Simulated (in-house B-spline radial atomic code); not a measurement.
Ionising the nobelium ion No⁷⁺ with different functionals

Computed with a radial B-spline atomic code at the basis-set limit: scalar-relativistic (spin-free X2C) Hamiltonian, Fermi nucleus of rms radius 5.89892 fm, spin-polarised at highest spin, spherical fractional occupations for the functionals, and exact exchange of hybrids averaged over the configuration. The ionisation energy is the difference of two self-consistent energies, [Rn] 5f9 → [Rn] 5f8, without Breit or QED terms; ε is the level of the shell that loses the electron (its least bound occupied spin orbital). There is no spin-orbit coupling in this Hamiltonian.

| method | rung | ΔSCF (eV) | -ε(5f) (eV) |
| --- | --- | --- | --- |
| PBE0 | global hybrid | 120.54 | 113.35 |
| B3LYP | global hybrid | 120.58 | 112.73 |
| TPSSh | global hybrid | 120.53 | 111.42 |
| BHandHLYP | global hybrid | 119.80 | 115.87 |
| r2SCAN0 | global hybrid | 120.05 | 112.95 |
| B97-1 | global hybrid | 120.65 | 112.93 |
| HSE06 | range-separated hybrid | 120.45 | 112.85 |
| wB97X | range-separated hybrid | ? | ? |
| CAM-B3LYP | range-separated hybrid | 120.48 | 114.68 |
| LC-wPBE | range-separated hybrid | ? | ? |

Question: What does LC-wPBE give?

Answer: ΔSCF 120.75 eV, and -ε(5f) = 115.89 eV.

Question: What does wB97X give?

Answer: ΔSCF 120.44 eV, and -ε(5f) = 115.71 eV.

Question: Among the functionals, which spreads more, the ΔSCF values or the orbital energies?

Answer: The orbital energies: ΔSCF values span about 0.95 eV and the orbital energies 4.47 eV; here energy differences depend much less on the functional than eigenvalues do.

Question: How do they compare with the NIST value?

Answer: NIST lists 119 eV ± 2.1 (tabulated theory, ground level to ground level). Errors run from +0.80 to +1.75 eV; all lie within about twice that uncertainty, so the table can't rank the methods.

Cost: 10 timed runs behind this took 1.1 to 6.7 s of wall time each (median 1.6 s), on one thread (processor not recorded).
